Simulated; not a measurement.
Values are calculated unless marked as measured or tabulated.
Orbital eigenvalues (eV) of neutral bohrium, [Rn] 5f14 6d5 7s2, at several levels of relativity; Dirac values are averaged over j with weights 2j + 1. Spin-unpolarised spherical Kohn-Sham, PBE, point nucleus unless stated (finite: rms radius 5.9733 fm), a radial shooting solver on a logarithmic mesh with Libxc functionals. A level marked "c x" has the speed of light scaled by that factor and shares open shells by 2j + 1; other Dirac levels either fill j = l - 1/2 first or share by 2j + 1.

| shell | non-rel. | scalar-rel. | Dirac, 2j+1 shares | Dirac, low j first | change of magnitude, last against first (%) |
|---|---|---|---|---|---|
| 4p | -1614.2 | -1816.7 | -1873.5 | -1872.6 | +16.00 |
| 4d | -1300.5 | -1296.0 | -1289.0 | -1288.1 | -0.96 |
| 4f | -859.41 | -794.08 | -788.24 | -787.32 | -8.39 |
| 5s | -411.25 | -611.61 | -607.21 | -606.30 | +47.43 |
| 5p | -340.12 | -390.35 | -406.56 | -405.64 | +19.26 |
| 5d | -211.90 | -205.49 | -204.13 | -203.20 | -4.10 |
| 6s | -60.139 | -98.294 | -97.471 | -96.599 | +60.63 |
| 5f | -52.354 | -36.136 | -35.498 | -34.597 | -33.92 |
| 6p | -38.658 | -43.681 | -47.140 | -46.379 | +19.97 |
| 6d | -7.3282 | -4.3919 | -4.4750 | -4.0346 | -44.94 |
| 7s | -4.4621 | -7.3499 | -7.3801 | -7.1158 | +59.47 |
| 7p (empty) | -1.4770 | -1.1291 | -1.3917 | - | - |

Cost: 4 timed runs behind this needed 0.17 to 0.32 s of wall time each, on one thread (processor not recorded).
